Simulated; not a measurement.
Reactions of `N[SiH](Cl)Cl`.

Computed with an electronic-structure code on PBE0-D4/def2-TZVP structures; ΔE is electronic, products minus reactants. CCSD(T)/CBS adds triple-zeta CCSD(T) − MP2 to the extrapolated MP2 energy (def2 sets, frozen cores). This one scheme is used for every species. Functionals use def2-TZVPP. For Ge outer-core shells are correlated without core-valence functions, which leaves a few kJ/mol of doubt a bond. Scalar relativity is left out up to krypton. One conformer a species, not always the lowest.

```tsv
reaction	CCSD(T)/CBS(def2) (eV)
`N[SiH](Cl)Cl` + `N[SiH](O)O` → `O[SiH](O)N[SiH](Cl)Cl` + NH₃	-0.12
`N[SiH](Cl)Cl` + `[NH2][GeH2][Cl]` → `[Cl][GeH2][NH][SiH](Cl)Cl` + NH₃	-0.10
`N[SiH](Cl)Cl` + silanol → `[SiH3]O[SiH](Cl)Cl` + NH₃	-0.67
`N[SiH](Cl)Cl` + `CCCF` → `CC[SiH](Cl)Cl` + `NCF`	?
`N[SiH](Cl)Cl` + `N[SiH2]S` → `N[SiH2]S[SiH](N)Cl` + HCl	0.23
`N[SiH](Cl)Cl` + H₂S → `S[SiH](Cl)Cl` + NH₃	?
`N[SiH](Cl)Cl` + `F[BH][GeH2][F]` → `N[SiH](Cl)BF` + `[F][GeH2][Cl]`	0.36
```

Q: Fill in the missing values. (An estimate is asked.)

A: Computed: `N[SiH](Cl)Cl` + `CCCF` → `CC[SiH](Cl)Cl` + `NCF`: +0.69 eV; `N[SiH](Cl)Cl` + H₂S → `S[SiH](Cl)Cl` + NH₃: +0.07 eV.

Largest T1 diagnostic: 0.013, for `F[BH][GeH2][F]`.

Wall-clock times of runs on species here: PBE0-D4/def2-TZVP vibrational analysis (15 runs), 1.5 s to 4.6 min each. They ran on 2 to 4 threads of various AMD EPYC, Arm Neoverse and Intel Xeon processors (where recorded). Some shared hosts; development build.
